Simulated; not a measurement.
`[SiH3]OC1O[SiH2]1` → `[SiH3]C1O[SiH2]O1`  (isomerisation)

Calculated with an electronic-structure code (gas phase, PBE0-D4/def2-TZVP geometries, no zero-point term in ΔE). CCSD(T)/CBS adds triple-zeta CCSD(T) − MP2 to the extrapolated MP2 energy (def2 sets, frozen cores). Functionals use def2-TZVPP. B3LYP here is the variant with VWN-RPA as its local correlation; programs differ in this. One conformer a species, not always the lowest.

```json
{"level": "PBE-D4", "ΔE (kJ/mol)": "-59.7", "difference from CCSD(T)/CBS": "15.4"}
{"level": "r2SCAN-D4", "ΔE (kJ/mol)": "-64.8", "difference from CCSD(T)/CBS": "10.3"}
{"level": "B3LYP-D4", "ΔE (kJ/mol)": "-68.1", "difference from CCSD(T)/CBS": "7.0"}
{"level": "r2SCAN", "ΔE (kJ/mol)": "-64.7", "difference from CCSD(T)/CBS": "10.4"}
{"level": "PBE0", "ΔE (kJ/mol)": "-70.1", "difference from CCSD(T)/CBS": "5.0"}
{"level": "B3LYP", "ΔE (kJ/mol)": "-66.4", "difference from CCSD(T)/CBS": "8.7"}
{"level": "SCS-MP2/def2-TZVPP", "ΔE (kJ/mol)": "-77.9", "difference from CCSD(T)/CBS": "-2.8"}
{"level": "MP2/def2-QZVPP", "ΔE (kJ/mol)": "-74.6", "difference from CCSD(T)/CBS": "0.5"}
{"level": "SCS-MP2/def2-QZVPP", "ΔE (kJ/mol)": "-77.0", "difference from CCSD(T)/CBS": "-1.9"}
{"level": "CCSD/CBS(def2)", "ΔE (kJ/mol)": "-78.7", "difference from CCSD(T)/CBS": "-3.6"}
{"level": "CCSD(T)/CBS", "ΔE (kJ/mol)": "-75.1", "difference from CCSD(T)/CBS": "0"}
```

Largest T1 diagnostic among the species: 0.015.

From PBE to PBE0 (25 % exact exchange), in def2-TZVPP and without D4, ΔE moves by −11.4 kJ/mol. In def2-TZVPP, CCSD(T) changes the Hartree–Fock value by +15.4 kJ/mol (the triples alone add +3.5 kJ/mol) and MP2 changes it by +16.1 kJ/mol.

CCSD(T)/CBS has its own doubt, a few kJ/mol and more with outer-core shells, so smaller differences from it don't rank the levels.

Wall times of runs on species here (11 atoms): PBE-D4/def2-TZVPP single point (2 runs), 2.1 to 2.7 s each; PBE0-D4/def2-TZVPP single point (2 runs), 2.5 to 3.2 s each; r2SCAN-D4/def2-TZVPP single point (2 runs), 4.4 to 5.5 s each; MP2/def2-QZVPP single point (2 runs), 19 to 25 s each; CCSD(T)/def2-TZVPP single point (2 runs), 2.1 to 2.9 min each; PBE0-D4/def2-TZVP vibrational analysis, 2.7 min. They ran on 4 threads of Arm Neoverse V2. The hosts were shared with other jobs. The program was a development build.
